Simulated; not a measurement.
All-electron atom: a nucleus of charge 108.3 with 106 electrons in [Rn] 5f14 6d5 7s1.

All-electron calculation, scalar-relativistic Kohn-Sham, PBE, spin-polarised, spherical densities, finite nucleus; open shells are filled with parallel spins first (spin-orbit coupling, left out, can overturn this in heavy ions); Fermi nuclear charge, rms radius 5.97 fm (estimated from 0.836 A^(1/3) + 0.57 fm). Program: a radial shooting solver on a logarithmic mesh with Libxc functionals.

Energy parts (hartree):
part                        energy
total                  -42841.4571
kinetic                 55138.9417
electron-nucleus      -112688.5328
Hartree                 15347.3531
exchange-correlation     -639.2192

Orbitals (lengths in bohr, moments of r in powers of bohr; r(max) is where P^2 peaks; r(90%) holds 90 % of the orbital's charge):
| orbital | occ. | eigenvalue (hartree) | r(max) | <r> | <r^4> | r(90%) |
|---|---|---|---|---|---|---|
| 1s up | 1 | -6447.473 | 0.005763 | 0.01046 | 7.709e-08 | 0.0198 |
| 1s down | 1 | -6447.472 | 0.005763 | 0.01046 | 7.709e-08 | 0.0198 |
| 2s up | 1 | -1291.576 | 0.03663 | 0.04386 | 9.607e-06 | 0.0693 |
| 2s down | 1 | -1291.570 | 0.03663 | 0.04386 | 9.607e-06 | 0.0693 |
| 2p up | 3 | -993.6299 | 0.03334 | 0.04343 | 0.00001092 | 0.0714 |
| 2p down | 3 | -993.6245 | 0.03334 | 0.04343 | 0.00001092 | 0.0714 |
| 3s up | 1 | -343.2881 | 0.1054 | 0.1141 | 0.0003402 | 0.168 |
| 3s down | 1 | -343.2859 | 0.1054 | 0.1141 | 0.0003402 | 0.168 |
| 3p up | 3 | -263.3626 | 0.1129 | 0.1227 | 0.0004802 | 0.184 |
| 3p down | 3 | -263.3604 | 0.1129 | 0.1227 | 0.0004802 | 0.184 |
| 3d up | 5 | -211.2293 | 0.09328 | 0.1129 | 0.0003837 | 0.174 |
| 3d down | 5 | -211.2252 | 0.09328 | 0.1129 | 0.0003837 | 0.174 |
| 4s up | 1 | -96.55842 | 0.2337 | 0.2437 | 0.006403 | 0.348 |
| 4s down | 1 | -96.55346 | 0.2337 | 0.2437 | 0.006402 | 0.348 |
| 4p up | 3 | -70.65409 | 0.2587 | 0.2708 | 0.01002 | 0.390 |
| 4p down | 3 | -70.64956 | 0.2587 | 0.2708 | 0.01002 | 0.390 |
| 4d up | 5 | -50.79537 | 0.2613 | 0.2796 | 0.01220 | 0.412 |
| 4d down | 5 | -50.78997 | 0.2613 | 0.2796 | 0.01220 | 0.411 |
| 4f up | 7 | -31.83399 | 0.2210 | 0.2667 | 0.01141 | 0.406 |
| 4f down | 7 | -31.82886 | 0.2210 | 0.2667 | 0.01140 | 0.406 |
| 5s up | 1 | -24.63133 | 0.4682 | 0.4848 | 0.09580 | 0.682 |
| 5s down | 1 | -24.61954 | 0.4682 | 0.4848 | 0.09582 | 0.682 |
| 5p up | 3 | -16.10946 | 0.5322 | 0.5573 | 0.1712 | 0.789 |
| 5p down | 3 | -16.09920 | 0.5323 | 0.5573 | 0.1712 | 0.789 |
| 5d up | 5 | -9.01237 | 0.5874 | 0.6334 | 0.3051 | 0.914 |
| 5d down | 5 | -9.00202 | 0.5875 | 0.6330 | 0.3036 | 0.913 |
| 5f up | 7 | -2.51021 | 0.6650 | 0.7952 | 0.9750 | 1.22 |
| 5f down | 7 | -2.48573 | 0.6644 | 0.7885 | 0.9224 | 1.20 |
| 6s up | 1 | -4.79098 | 0.9475 | 1.019 | 1.897 | 1.44 |
| 6s down | 1 | -4.73958 | 0.9444 | 1.012 | 1.833 | 1.43 |
| 6p up | 3 | -2.64868 | 1.155 | 1.281 | 4.931 | 1.83 |
| 6p down | 3 | -2.54836 | 1.145 | 1.265 | 4.698 | 1.81 |
| 6d up | 5 | -1.03218 | 1.543 | 1.833 | 23.45 | 2.72 |
| 6d down | 0 | -0.88817 | 1.519 | 1.834 | 24.31 | 2.74 |
| 7s up | 1 | -1.03523 | 2.175 | 2.403 | 59.10 | 3.41 |
| 7s down | 0 | -0.89689 | 2.197 | 2.443 | 64.02 | 3.48 |

The highest occupied level is 6d up at -28.087 eV. The spin density at the nucleus is 1283 e/bohr^3 (1s 4, 2s -10, 3s 5, 4s 7, 5s 2, 6s -188, 7s 1465).

Run time: the run behind this took 0.28 s on one thread (processor not recorded).
